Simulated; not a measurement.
C₃H₇ClSi (`[SiH3][C@H]1C[C@@H]1Cl`), charge 0, multiplicity 1.

Problem. Give a relaxed structure at PBE0-D4/def2-TZVP (the Gaussian-basis code of the program). (Estimate.)

Solution. The calculation gave: 
Cartesian coordinates in Å:
```
Si 1.152 -1.206 -0.433
C -0.403 -0.191 -0.351
C -0.917 0.351 0.966
C -0.326 1.270 -0.035
Cl -1.368 2.387 -0.896
H 1.767 -1.132 -1.784
H 2.110 -0.666 0.570
H 0.871 -2.631 -0.111
H -1.183 -0.449 -1.061
H -1.990 0.389 1.098
H -0.352 0.159 1.872
H 0.639 1.719 0.165
```
This is one stationary point; other conformers may exist.

Wall-clock time of a run on this molecule (12 atoms): PBE0-D4/def2-TZVP relaxation, 16 s. It ran on 4 threads of Intel Xeon Platinum 8488C. The host was shared, and the program was a development build.
